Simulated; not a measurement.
Saddle point of C₃H₈OZn, singlet (C₂H₆Zn ([CH3][Zn][CH3]) + CH₂O ([CH2][O]) → C₃H₈OZn ([CH3][CH2][O][Zn][CH3]); bonds formed: Zn1–O4, C2–C5; bonds broken: Zn1–C2), PBE0-D4/def2-TZVP structure:

```xyz
13
angstrom
Zn -0.5139 0.0240 -0.3115
C 1.2246 -0.4698 0.8208
C -2.0091 -0.9682 -1.0586
O -0.0746 1.9764 -0.3408
C 0.9662 1.6415 0.3149
H 0.6910 -0.8959 1.6775
H 1.5132 -1.2818 0.1423
H 2.1481 -0.0369 1.1977
H -2.9386 -0.4137 -0.9155
H -2.1092 -1.9504 -0.5934
H -1.8607 -1.1091 -2.1319
H 1.9407 1.6253 -0.1919
H 1.0225 1.8583 1.3903
```

Energies are electronic, without zero-point energy. Barriers and step energies count from the start structure reached by relaxing down the imaginary mode; all methods use the PBE0-D4 structures, on which another method's saddle can fall below an end. Basis: def2-TZVPP, with def2-QZVPP for the basis limit; cores frozen in the correlated methods. The 3s and 3p shells of Cu and Zn are frozen; filled d shells are correlated. B3LYP uses VWN-RPA correlation. Extrapolation: Hartree–Fock as exp(−7.88 √X), correlation as X^−2.97.

```
      method  barrier (kJ/mol)  step energy (kJ/mol)
       SPW92              43.0                -146.1
      PBE-D4                 ?                -112.5
     BLYP-D4              89.2                 -97.9
   r2SCAN-D4              65.1                -118.8
      B97M-V              82.9                -114.9
     PBE0-D4              75.0                -121.7
    B3LYP-D4                 ?                -107.3
  r2SCAN0-D4              70.9                -124.9
    BHLYP-D4              96.8                -116.7
CAM-B3LYP-D4              95.4                -116.4
     wB97X-V              91.5                -117.1
     wB97M-V              90.8                -108.7
      B2PLYP                 ?                -108.8
    PBE-QIDH              79.1                -126.0
  RPA on PBE              92.8                 -98.7
          HF             122.8                -103.4
         MP2              90.6                -114.2
        CCSD              99.2                -109.7
     CCSD(T)              90.4                -107.4
```

Q: Fill in the withheld barriers. (To be estimated.)

A: By the calculation: PBE-D4 70.3; B3LYP-D4 91.4; B2PLYP 92.6 kJ/mol. Each is the energy of the saddle less that of the start structure, by the same method.

For comparison, the barrier by CCSD(T) at an estimated basis limit (MP2 extrapolated from triple and quadruple zeta, plus CCSD(T) − MP2 in triple zeta) is 84.5 kJ/mol.

The T1 diagnostic stays at or below 0.017.

Labels in which every atom is bracketed show which atoms are joined, not bond orders.

For scale, one of the runs: CCSD(T)/def2-TZVPP, 300 basis functions, launched by `dft run in.yaml --threads 4 --pin off --events-out ev --progress --plain --max-ram 66560MiB --backend cuda --devices 0, --max-vram 37GiB`. The run took 16 s on 4 CPU threads of an AMD EPYC 7R13 and a share of one NVIDIA H100 (shared host), with 0.86 GiB of host memory at its peak.
